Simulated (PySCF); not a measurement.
Ga(H)(OH)2(OH2) (GaH₅O₃), SMILES O.[OH][GaH][OH] (of its parts, which are bonded in the computed structure), neutral, multiplicity 1. Atoms are numbered in the order given.

```xyz
9

Ga     0.3184    -0.3861     0.0000
H      1.7488    -1.0264     0.0000
O     -0.7644    -0.2130     1.4743
H     -0.3936    -0.6025     2.2850
O     -0.7644    -0.2130    -1.4743
H     -0.3936    -0.6025    -2.2850
O      0.2619     1.7744     0.0000
H     -0.3486     1.7067    -0.7778
H     -0.3486     1.7067     0.7778
```
Charge 0, spin multiplicity 1.

The structure is a stationary point at PBE-D3(BJ)/def2-SVP. The structure was generated by enumeration; whether it is a known compound was not checked. The values are those of a single conformer.

Level of theory: PBE-D3(BJ)/def2-SVP (PySCF).

Frequencies are harmonic and unscaled.

Estimate the vibrational spectrum. (An estimate is asked for; the answer gives what the named calculation found.)


```
mode  ν (cm⁻¹)  IR (km/mol)  moving atoms (share of kinetic energy)
----  --------  -----------  --------------------------------------
1           30          0.0                          O 74 %, H 19 %
2          187         43.7                                  O 87 %
3          199         46.6                 O 61 %, Ga 23 %, H 17 %
4          220          3.3                           H 91 %, O 9 %
5          246         20.3                 H 54 %, O 31 %, Ga 14 %
6          317         79.4                          H 48 %, O 44 %
7          486          8.6                           H 91 %, O 9 %
8          505         53.7                                  H 91 %
9          563        194.0                                  H 94 %
10         628         29.6                         O 85 %, Ga 13 %
11         643         52.5                 O 72 %, Ga 16 %, H 12 %
12         722         64.6                          H 84 %, O 14 %
13         745        468.3                          H 88 %, O 10 %
14         778          3.3                                  H 90 %
15         798        140.1                           H 90 %, O 9 %
16        1602         46.0                                  H 93 %
17        1946        136.9                                  H 99 %
18        3456         63.3                                  H 96 %
19        3524        172.5                                  H 93 %
20        3760         73.1                                  H 94 %
21        3761          5.4                                  H 94 %
```
